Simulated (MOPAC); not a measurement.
MOPAC input (PM3):

```
PM3 FORCE THERMO(298,298) PRECISE LET UHF MS=0.5 GEO-OK AUX(PRECISION=9) THREADS=1
HBN

B    -0.00000000 1    0.00000000 1   -0.57335199 1
N     0.00000000 1    0.00000000 1    0.62830784 1
H     0.00000000 1    0.00000000 1   -1.67281841 1
```

From the last part of the output:

```
     H    3   4.391540   0.472891   4.755839

          HEAT OF FORMATION =      75.455970 KCALS/MOLE

          ZERO POINT ENERGY       9.119 KCAL/MOL

           NORMAL COORDINATE ANALYSIS (Total motion = 1 Angstrom)

   Root No.       1         2         3         4

                 1 Pi      1 Pi      1 Sig     2 Sig

                 697.4     697.4    1999.5    2984.7

   x  B    1    0.0000    0.0000   -0.2791   -0.1103
   y  B    1   -0.1435    0.0023   -0.0000   -0.0000
   z  B    1   -0.0023   -0.1435   -0.0000    0.0000
   x  N    2   -0.0000   -0.0000    0.2494    0.0227
   y  N    2    0.0529   -0.0008    0.0000    0.0000
   z  N    2    0.0008    0.0529    0.0000   -0.0000
   x  H    3   -0.0000   -0.0000   -0.4715    0.8670
   y  H    3    0.8035   -0.0126    0.0000    0.0000
   z  H    3    0.0126    0.8035   -0.0000    0.0000

           MASS-WEIGHTED COORDINATE ANALYSIS (NORMAL COORDINATES)

   Root No.       1         2         3         4

                 1 Pi      1 Pi      1 Sig     2 Sig

                 697.4     697.4    1999.5    2984.7

   x  B    1    0.0000    0.0000   -0.6594   -0.3829
   y  B    1   -0.4937    0.0077   -0.0000   -0.0000
   z  B    1   -0.0077   -0.4937   -0.0000    0.0000
   x  N    2   -0.0000   -0.0000    0.6705    0.0898
   y  N    2    0.2072   -0.0033    0.0000    0.0000
   z  N    2    0.0033    0.2072    0.0000   -0.0000
   x  H    3   -0.0000   -0.0000   -0.3401    0.9194
   y  H    3    0.8444   -0.0132    0.0000    0.0000
   z  H    3    0.0132    0.8444   -0.0000    0.0000

          DESCRIPTION OF VIBRATIONS

 VIBRATION          2    1Pi         ATOM PAIR     ENERGY CONTRIBUTION    RADIAL
 FREQUENCY           697.44         B 1 -- H 3         +91.8% ( 95.7%)      0.0%
 TRANSITION DIPOLE   0.4037         B 1 -- N 2          +8.2% ( 28.7%)      0.0%
 TRAVEL (Ang.)       0.2861
 REDUCED MASS        1.1813
 EFFECTIVE MASS      2.8175
 FORCE CONSTANT      0.3385

 VIBRATION          3    1Sig        ATOM PAIR     ENERGY CONTRIBUTION    RADIAL
 FREQUENCY          1999.47         B 1 -- N 2         +76.3% (100.0%)    100.0%
 TRANSITION DIPOLE   1.7865         B 1 -- H 3         +23.7% ( 55.8%)    100.0%
 TRAVEL (Ang.)       0.0831
 REDUCED MASS        4.8877
 EFFECTIVE MASS     11.6458
 FORCE CONSTANT     11.5128

 VIBRATION          4    2Sig        ATOM PAIR     ENERGY CONTRIBUTION    RADIAL
 FREQUENCY          2984.67         B 1 -- H 3         +93.6% ( 99.3%)    100.0%
 TRANSITION DIPOLE   0.8187         B 1 -- N 2          +6.4% ( 26.0%)    100.0%
 TRAVEL (Ang.)       0.1539
 REDUCED MASS        0.9535
 EFFECTIVE MASS      2.0989
 FORCE CONSTANT      5.0047

      SYMMETRY NUMBER FOR POINT-GROUP C*v =  1

          SYSTEM IS A GROUND STATE

 HBN

          MOLECULE IS LINEAR

          THERE ARE  4 GENUINE VIBRATIONS IN THIS SYSTEM
          THIS THERMODYNAMICS CALCULATION IS LIMITED TO
          MOLECULES WHICH HAVE NO INTERNAL ROTATIONS

                    CALCULATED THERMODYNAMIC PROPERTIES
                                          *
   TEMP. (K)   PARTITION FUNCTION   H.O.F.    ENTHALPY  HEAT CAPACITY ENTROPY
                                   KCAL/MOL   CAL/MOLE    CAL/K/MOL  CAL/K/MOL

 298.00  VIB.     0.1073D+01                   142.8036     1.6790     0.6188
         ROT.     0.1459D+03                   592.1869     1.9872    11.8886
         INT.     0.1565D+03                   734.9905     3.6662    12.5074
         TRA.     0.1269D+27                  1480.4672     4.9680    35.6802
         TOT.                       75.456    2215.4576     8.6342    48.1876

   *: NOTE: HEATS OF FORMATION ARE RELATIVE TO THE
            ELEMENTS IN THEIR STANDARD STATE AT 298K
              (=  Standard Enthalpy of Formation).

            Hvib:  Zero-point energy is not included.
                   frequencies of less than zero cm-1 are not included.
            Hrot = (3/2)RT
            Htra = (3/2)RT + pV = (5/2)RT

            Heat capacity is Cp, not Cv

          For more information, see: HTTP://OpenMOPAC.net/Manual/thermochemistry.html

           FORCE CONSTANT IN CARTESIAN COORDINATES (Millidynes/A)

    ATOM   CHEMICAL       X               Y               Z
   NUMBER   SYMBOL  FORCE CONSTANT  FORCE CONSTANT  FORCE CONSTANT

      1       B       19.390273        0.755223        0.755223
      2       N       15.424720        0.171836        0.171836
      3       H        4.746303        0.205938        0.205938

 **********************
 *                    *
 * JOB ENDED NORMALLY *
 *                    *
 **********************

 == MOPAC DONE ==
```
